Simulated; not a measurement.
Start from `[CH3][Mo]([CH3])(=[NH])=[NH]` and change one atom or group to get `[CH3][Mo](=[NH])(=[NH])[OH]`.

PBE0-D4/def2-TZVP geometries, multiplicity 1. Each molecule was computed in one conformer, which needn't be the lowest.

Elements past krypton have def2 core potentials.

```
                                                                                  property  `[CH3][Mo]([CH3])(=[NH])=[NH]`
                                                       HOMO energy (B3LYP/def2-TZVPP) / eV                           -7.06
ideal-gas entropy at 298 K and 1 bar (rigid rotor, harmonic PBE0-D4/def2-TZVP) / J/(mol·K)                             369
                                                     HOMO–LUMO gap (B3LYP/def2-TZVPP) / eV                            5.03
                                        size of the dipole moment (ωB97M-V/def2-TZVPP) / D                            0.72
                                                         HOMO energy (PBE/def2-TZVPP) / eV                           -6.06
                                          size of the dipole moment (B3LYP/def2-TZVPP) / D                            0.68
```

(1) What does the change do to each property? (An estimate is asked.)

Results:

(1) The calculation gave: 
```tsv
property	`[CH3][Mo](=[NH])(=[NH])[OH]`	shift
HOMO energy (B3LYP/def2-TZVPP) / eV	-7.42	-0.36
ideal-gas entropy at 298 K and 1 bar (rigid rotor, harmonic PBE0-D4/def2-TZVP) / J/(mol·K)	359	-10
HOMO–LUMO gap (B3LYP/def2-TZVPP) / eV	5.71	0.68
size of the dipole moment (ωB97M-V/def2-TZVPP) / D	1.62	0.90
HOMO energy (PBE/def2-TZVPP) / eV	-6.32	-0.26
size of the dipole moment (B3LYP/def2-TZVPP) / D	1.57	0.89
```

With PBE0 the HOMO falls by 0.36 eV and the LUMO rises by 0.31 eV, so the gap widens by about 0.67 eV. PBE moves the HOMO by -0.26 eV and ωB97M-V by -0.37 eV. The zero-point energy changes by -56.5 kJ/mol with -6 modes. Dipoles are sizes alone; their direction can turn.

B3LYP here is the variant with VWN-RPA as its local correlation; programs differ in this.

Positive LUMOs are unbound, so they and the gaps depend on the basis.

Wall times of runs on species here (11 to 13 atoms): PBE0-D4/def2-TZVPP single point (2 runs), 2.1 to 2.9 s each; B97M-V/def2-TZVPP single point (2 runs), 6 to 9.5 s each; wB97M-V/def2-TZVPP single point (2 runs), 8 to 12 s each; PBE0-D4/def2-TZVP relaxation (2 runs), 13 to 35 s each; PBE0-D4/def2-TZVP vibrational analysis (2 runs), 2.1 to 2.3 min each. They ran on 4 threads of Arm Neoverse V2 or Intel Xeon 6975P-C. The hosts were shared, and the program was a development build.
